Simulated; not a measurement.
All-electron atom: Mt in [Rn] 5f14 6d7 7d2 (a chosen configuration; the ground configuration is not known).

Method: scalar-relativistic Kohn-Sham, PBEsol, spin-polarised, spherical densities, point nucleus; open shells are filled with parallel spins first (spin-orbit coupling, left out, can overturn this in heavy ions); computed with a radial shooting solver on a logarithmic mesh with Libxc functionals.

Energy parts (hartree):
| part | energy |
|---|---|
| total | -43691.5840 |
| kinetic | 57343.2673 |
| electron-nucleus | -116038.4780 |
| Hartree | 15642.9118 |
| exchange-correlation | -639.2851 |

Orbitals (lengths in bohr, moments of r in powers of bohr; r(max) is where P^2 peaks):
| orbital | occ. | eigenvalue (hartree) | r(max) |
|---|---|---|---|
| 1s down | 1 | -6599.903 | 0.005607 |
| 1s up | 1 | -6599.903 | 0.005607 |
| 2s up | 1 | -1326.083 | 0.03597 |
| 2s down | 1 | -1326.080 | 0.03597 |
| 2p up | 3 | -1008.921 | 0.03306 |
| 2p down | 3 | -1008.918 | 0.03306 |
| 3s up | 1 | -352.5444 | 0.1038 |
| 3s down | 1 | -352.5431 | 0.1038 |
| 3p up | 3 | -267.7539 | 0.1120 |
| 3p down | 3 | -267.7525 | 0.1120 |
| 3d up | 5 | -214.6054 | 0.09255 |
| 3d down | 5 | -214.6031 | 0.09256 |
| 4s up | 1 | -99.16580 | 0.2303 |
| 4s down | 1 | -99.16302 | 0.2303 |
| 4p up | 3 | -71.77028 | 0.2565 |
| 4p down | 3 | -71.76775 | 0.2565 |
| 4d up | 5 | -51.53509 | 0.2591 |
| 4d down | 5 | -51.53209 | 0.2591 |
| 4f up | 7 | -32.30727 | 0.2189 |
| 4f down | 7 | -32.30441 | 0.2189 |
| 5s up | 1 | -25.11739 | 0.4609 |
| 5s down | 1 | -25.11092 | 0.4609 |
| 5p up | 3 | -16.09517 | 0.5266 |
| 5p down | 3 | -16.08946 | 0.5266 |
| 5d up | 5 | -8.83514 | 0.5808 |
| 5d down | 5 | -8.82937 | 0.5809 |
| 6s up | 1 | -4.51974 | 0.9286 |
| 6s down | 1 | -4.49319 | 0.9270 |
| 6p up | 3 | -2.23119 | 1.136 |
| 5f up | 7 | -2.18456 | 0.6545 |
| 6p down | 3 | -2.18015 | 1.131 |
| 5f down | 7 | -2.17183 | 0.6543 |
| 7s up | 0 | -0.60700 | 2.167 |
| 6d up | 5 | -0.57041 | 1.524 |
| 7s down | 0 | -0.54600 | 2.183 |
| 6d down | 2 | -0.50147 | 1.515 |
| 7p up | 0 | -0.23603 | 3.013 |
| 7p down | 0 | -0.20113 | 3.115 |
| 7d up | 2 | -0.04937 | 6.334 |

The highest occupied level is 7d up at -1.343 eV. The configuration is held as typed, so some empty levels lie below it. Summed over all electrons, <r^2> = 176.9 bohr^2, which gives a Langevin (diamagnetic) susceptibility term of -140 x 10^-6 cm^3/mol. Spin moment in Bohr magnetons: 5.

Cost: the run behind this took 0.6 s on one thread (processor not recorded).
